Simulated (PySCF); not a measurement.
B3LYP has the VWN-RPA correlation part, as in Gaussian. Delta-SCF ions had no search for a lower state. Excitations are Tamm–Dancoff values on a coarser integration grid. The basis has no diffuse functions, so Rydberg states are missing or too high.

Z-matrix (Å, degrees):
```
C
C 1 1.3526
O 2 1.3626 1 119.04
O 1 1.3626 2 119.04 3 -0.04
C 4 1.3650 1 108.22 2 179.92
C 3 1.3650 2 108.22 1 179.91
C 6 1.3865 3 124.98 2 -179.97
C 5 1.3865 4 124.98 1 -179.98
H 8 1.0907 5 121.35 4 0.00
H 7 1.0907 6 121.35 3 0.00
C 6 1.3920 3 112.44 2 0.05
C 5 1.3920 4 112.44 1 0.04
C 12 1.3933 5 120.66 4 179.98
C 13 1.3921 12 117.95 5 0.01
H 14 1.0918 13 120.10 12 180.00
H 13 1.0922 14 122.08 15 0.01
C 11 1.3933 6 120.66 3 179.99
C 17 1.3921 11 117.95 6 0.00
H 18 1.0918 17 120.10 11 179.99
H 17 1.0922 18 122.08 19 0.01
C 7 1.3960 10 122.31 6 179.99
H 21 1.0927 7 118.84 10 0.01
C 8 1.3960 9 122.31 5 179.99
H 23 1.0927 8 118.84 9 0.01
C 12 1.4750 5 107.18 4 -0.02
O 25 1.2050 12 129.19 5 179.98
C 11 1.4750 6 107.18 3 -0.02
O 27 1.2050 11 129.19 6 179.97
```
Charge 0, spin multiplicity 1.

Task: What is the computed S1–T1 gap (TDA), S1 excitation (TDA), vertical ionisation energy (Delta-SCF), HOMO and T1 excitation (TDA) (PySCF with B3LYP-D3(BJ)/def2-SVP // PBE0-D3(BJ)/def2-SVP)?

Result: 
* **S1–T1 gap (TDA)**: 0.61 eV
* **S1 excitation (TDA)**: 2.60 eV
* **vertical ionisation energy (Delta-SCF)**: 7.95 eV
* **HOMO**: -6.42 eV
* **T1 excitation (TDA)**: 1.98 eV
